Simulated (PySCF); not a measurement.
Isomers C₅H₇ClO₂Si:

A. SMILES CC(=O)OC1=C[SiH2][C@H]1Cl
B. SMILES O=C1CC=CO[C@@H]1[SiH2]Cl
C. SMILES COC(=O)C#CC[SiH2]Cl

Spectrum 1. ¹H NMR (300 MHz, computed): δ 6.66 (d, 1H), 5.21 (m, 1H), 5.05 (m, 1H), 4.81 (m, 1H), 4.79 (m, 1H), 3.18 (m, 1H), 2.99 (m, 1H). ¹³C{¹H} NMR (computed): δ 207.8 (C), 149.8 (CH), 99.5 (CH), 83.6 (CH), 39.3 (CH2).

Spectrum 2. ¹H NMR (300 MHz, computed): δ 5.14 (t, 2H), 3.94 (s, 3H), 2.10 (t, 2H). ¹³C{¹H} NMR (computed): δ 160.3 (C), 92.2 (C), 80.6 (C), 52.5 (CH3), 10.0 (CH2).

Spectrum 3. ¹H NMR (300 MHz, computed): δ 6.31 (m, 1H), 4.90 (m, 1H), 4.59 (m, 1H), 4.39 (m, 1H), 2.26 (s, 3H). ¹³C{¹H} NMR (computed): δ 175.0 (C), 166.0 (C), 122.4 (CH), 53.9 (CH), 24.1 (CH3).

- geometry from GFN2-xTB
- shieldings: GIAO PBE0/pcSseg-1
- run in PySCF 2.14
- single conformer, no relativistic terms, equivalent nuclei averaged, isolated molecule

Chemical shifts δ = σref − σ; ¹H (σ = 31.72 ppm), ¹³C (σ = 186.93 ppm) against TMS, all at this level. Where no couplings were computed, multiplicities follow the n + 1 count of equivalent neighbours, and m marks all less simple cases (inequivalent or close neighbours, rings, F or P nearby). Shifts are as computed. Against solution values, carbons near 30 ppm lie about +3 ppm off and those near 130 ppm about +5 ppm; carbons on Cl a further +6 ppm. Of 1309 compounds with measured shifts, 239 miss one by over three times the rms of a fit or turn the order of signals round; such compounds aren't used in these exercises. Carbons bonded to Cl come out too deshielded.

Problem. Which spectrum belongs to which compound?

Solution. 1–B, 2–C, 3–A.

- Spectrum 1 (B): 5 ¹³C signals; δC 207.8 is a ketone carbonyl carbon; δC 149.8 is an alkene carbon bearing oxygen.
- Spectrum 2 (C): 5 ¹³C signals; δC 160.3 is an ester carbonyl carbon; δC 92.2 is an alkyne carbon.
- Spectrum 3 (A): 5 ¹³C signals; δC 175.0 is an ester carbonyl carbon; δC 166.0 is an alkene carbon bearing oxygen.

Run times: 3 timed runs behind this (PBE0/pcSseg-1 NMR shielding; inputs of 16 atoms) took 39 to 69 s of wall time each, on one thread of Arm Neoverse N1 or Arm Neoverse V1. The hosts were shared, so the times are rough.
